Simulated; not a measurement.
Input (HF/def2-QZVPPD):
A basis named .json is the Basis Set Exchange file of that set.

Input:
```yaml
crystal:
  periodic: [false, false, false]
  atoms:
    - {symbol: P, position_ang: [-1.02027206, -0.47127800, -0.05348212]}
    - {symbol: P, position_ang: [1.02027508, 0.47110689, 0.05491295]}
    - {symbol: H, position_ang: [-1.51764144, 0.25666815, 1.06041507]}
    - {symbol: H, position_ang: [-1.51478581, 0.48948324, -0.97567300]}
    - {symbol: H, position_ang: [1.52191029, -0.49872576, 0.96366793]}
    - {symbol: H, position_ang: [1.51047169, -0.24485897, -1.06987245]}
basis:
  gaussian:
    orbitals: def2-QZVPPD.json
hamiltonian:
  xc: hf
```

Output:

```
Functional definition: HF
integrals: 0.22 GiB planned
1180 factors; their error is unknown
mean field: 1.21 GiB planned
mean field evaluation 1: about -18607.1290 eV, gradient 1.2e1 eV
mean field evaluation 2: about -18607.9687 eV, gradient 4.2e0 eV
mean field evaluation 4: about -18608.1065 eV, gradient 3.2e-1 eV
mean field evaluation 8: about -18608.1497 eV, gradient 1.3e-5 eV
mean field -18608.14969738 eV, -683.8368883218 hartree, gradient 1.3e-5 eV, S^2 0.000000; 0 other end points of the search recorded, 0 dependent functions left out
reference -18608.14969738 eV, -683.8368883218 hartree; 17, 17 occupied and 267, 267 virtual orbitals, 1180 factors
Total energy: -18608.14969738 eV, -683.8368883218 hartree
```
